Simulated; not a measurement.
Reactions of C2H8AlFSi (`C[CH]([AlH2])[SiH2]F`).

Gas-phase electronic energies from the program, PBE0-D4/def2-TZVP geometries. CCSD(T)/CBS is the MP2 limit (def2-TZVPP, def2-QZVPP) plus CCSD(T) − MP2 in def2-TZVPP, frozen cores. This one scheme is used for every species, atoms too. DFT in def2-TZVPP. B3LYP here is the variant with VWN-RPA as its local correlation; programs differ in this. No spin–orbit coupling; open shells (•) take unrestricted orbitals. Spin–orbit coupling would lower the free atoms: a little for Al, C, F, Si. For Ge outer-core shells are correlated without core-valence functions, so the limit isn't a true one: a few kJ/mol of doubt a bond, and 10 to 20 or more in all where bonds break to atoms. Scalar relativity is left out up to krypton. One conformer a species, not always the lowest. Close contacts that the SMILES don't draw, and that count in the energies: F···Al 2.07 Å in `C[CH]([AlH2])[SiH2]F`; Cl···Al 2.56 Å in `C[CH]([AlH2])[SiH2]Cl`.

| reaction | ωB97M-V (kJ/mol) | B3LYP-D4 (kJ/mol) | PBE0-D4 (kJ/mol) | CCSD(T)/CBS(def2) (kJ/mol) |
| --- | --- | --- | --- | --- |
| `C[CH]([AlH2])[SiH2]F` → Al• + 2 C• + F• + 8 H• + Si• | 4549 | 4523 | 4509 | 4546 |
| `C[CH]([AlH2])[SiH2]F` + `CNC` → `C[N](C)[AlH2]` + `CC[SiH2]F` | -75 | -86 | -74 | -80 |
| `C[CH]([AlH2])[SiH2]F` + HCl → `C[CH]([AlH2])[SiH2]Cl` + H–F | 33 | 34 | 21 | 30 |
| `C[CH]([AlH2])[SiH2]F` + `N[SiH2][GeH3]` → `[AlH2][NH][SiH2][GeH3]` + `CC[SiH2]F` | -87 | -97 | -86 | -93 |
| `C[CH]([AlH2])[SiH2]F` + H₂ → `F[SiH2][CH2][AlH2]` + CH₄ | -73 | -79 | -74 | -75 |
| `C[CH]([AlH2])[SiH2]F` → `C[CH](F)[AlH2]` + `[SiH2]` | 487 | 475 | 496 | 496 |
| `C[CH]([AlH2])[SiH2]F` + H₂ → `C[CH2][AlH2]` + `F[SiH3]` | 19 | 10 | 17 | 16 |
| `C[CH]([AlH2])[SiH2]F` + `CO[SiH2]N` → `CO[SiH2]N[SiH2]F` + `C[CH2][AlH2]` | -40 | -48 | -38 | -44 |
| `C[CH]([AlH2])[SiH2]F` → `F[SiH2][CH2][AlH2]` + `[CH2]` (triplet) | 434 | 419 | 428 | 428 |
| `C[CH]([AlH2])[SiH2]F` + H₂ → `CC[SiH2]F` + `[AlH3]` | 4 | -3 | 3 | 3 |

Largest T1 diagnostic: 0.018, for Al•.

Wall times of runs on species here (2 to 14 atoms): PBE0-D4/def2-TZVPP single point (20 runs), 0.05 to 6 s each on 2 to 4 threads, plus one NVIDIA H100 GPU for one of the runs; PBE0-D4/def2-TZVP vibrational analysis (17 runs), 0.15 s to 5.2 min each on 2 to 4 threads, plus one NVIDIA H100 GPU for one of the runs. They ran on various AMD EPYC, Arm Neoverse and Intel Xeon processors (where recorded). Some hosts and some GPUs were shared, so the times are rough. The program was a development build.
